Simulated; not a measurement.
Cu(CO)Me (C₂H₃CuO). Total charge 0; singlet. Geometry relaxed at PBE-D4/def2-SVP.

```xyz
7

Cu   -0.114   -0.559    0.142
C    -0.407   -2.285    0.640
O    -0.573   -3.372    0.973
C     0.220    1.264   -0.359
H     0.638    1.849    0.488
H    -0.711    1.774   -0.686
H     0.947    1.330   -1.197
```

Q: Estimate the harmonic wavenumbers at RKS PBE-D4/def2-SVP (unscaled). Is this a minimum?

A: 58, 59, 349, 349, 405, 564, 608, 609, 1122, 1371, 1372, 2134, 2953, 3046, 3047 cm⁻¹. Yes, no mode is imaginary beyond noise. Zero-point energy 107.9 kJ/mol. Run time 22 s (4 threads of Arm Neoverse V1 on a shared host).
